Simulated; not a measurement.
Results of a calculation; reference values are marked as such.
Isoelectronic series with 57 electrons, all held in the configuration [Kr] 4d10 4f11, which need not be the ground one along the series. Code: a radial shooting solver on a logarithmic mesh with Libxc functionals. Model: Dirac Kohn-Sham, PBE, spin-unpolarised, spherical densities, finite nucleus; open shells fill j = l - 1/2 first; Fermi nuclear charge, rms radius of each element as measured or else 0.836 A^(1/3) + 0.57 fm. Total energies (hartree) and mean radii <r> (bohr) (* marks an orbital that is empty in some or all of the ions):

ion    E (hartree)  5p1/2*  5s1/2*   4f7/2   4f5/2
Bi26+  -21273.4743  0.7344  0.7168  0.4020  0.3977
Po27+  -21909.4263  0.7162  0.6999  0.3923  0.3880
At28+  -22557.3372  0.6989  0.6838  0.3830  0.3787
Rn29+  -23216.8083  0.6823  0.6683  0.3742  0.3700
Fr30+  -23888.7777  0.6664  0.6535  0.3659  0.3616
Ra31+  -24573.0163  0.6512  0.6392  0.3579  0.3537
Ac32+  -25270.0253  0.6366  0.6255  0.3504  0.3461
Th33+  -25979.1779  0.6225  0.6123  0.3431  0.3389

Time and hardware: 8 timed runs behind this needed 0.14 s of wall time each, on one thread (processor not recorded).
